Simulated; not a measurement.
Total energies of Mo(CH)(OtBu)3 (C13H28MoO3) from the program at PBE-D4/def2-TZVP, gas phase (1 Eh = 27.2114 eV = 2625.5 kJ/mol). The reference geometry is relaxed at PBE-D4/def2-SVP.

| state | geometry | energy (Eh) |
| --- | --- | --- |
| charge 0 singlet | reference | -805.64202 |
| charge 1 doublet | reference | -805.34847 |
| charge 1 doublet | relaxed at PBE-D4/def2-SVP | -805.36717 |
| free Mo atom (septet) | – | -68.12409 |
| free C atom (triplet) | – | -37.79597 |
| free H atom (doublet) | – | -0.49962 |
| free O atom (triplet) | – | -75.00967 |

In the def2 sets Mo takes a core potential; there is no spin–orbit coupling. Single mean-field runs in def2-TZVP are fitted with def2-universal-jkfit.

Problem. Work out the vertical ionisation energy to the doublet.

Solution. E(charge 1 doublet) − E(charge 0 singlet) = -805.34847 − (-805.64202) = 0.29355 Eh = 7.99 eV. For comparison, −ε of the highest occupied level is 5.55 eV at this level, 2.44 eV less.

Problem. How much does the charge 1 doublet relax, and what is the adiabatic ionisation energy?

Solution. Relaxation: -805.34847 − (-805.36717) = 0.01870 Eh = 0.51 eV. Adiabatic ionisation energy: 0.27485 Eh = 7.48 eV, without zero-point energy. 

Problem. What is the binding energy per atom against free atoms?

Solution. Atoms: 1 × (-68.12409) + 13 × (-37.79597) + 28 × (-0.49962) + 3 × (-75.00967) = -798.49007 Eh. Binding: -798.49007 − (-805.64202) = 7.15195 Eh = 194.61 eV, or 4.32 eV for each of 45 atoms (no zero-point energy, no counterpoise term).

The restricted singlet is unstable towards broken spin symmetry in Hartree–Fock (as tested in another run); at PBE-D4/def2-TZVP this wasn't settled. At PBE-D4/def2-TZVP the gap within one spin of the charge 1 doublet nearly closes, so an electron or hole may be smeared out by delocalisation error.

Time and hardware: 3 timed runs behind this (PBE-D4/def2-TZVP single point; inputs of 45 atoms) took 10 to 13 s of wall time each, on one NVIDIA H100 GPU, with 2 threads of AMD EPYC 7R13. Launch command: `dft run in.yaml --threads 2 --pin off --events-out ev --progress --plain --max-ram 32768MiB --backend cuda --devices 0, --max-vram 18GiB`. The hosts and some GPUs were shared, so the times are rough. The program was a development build.
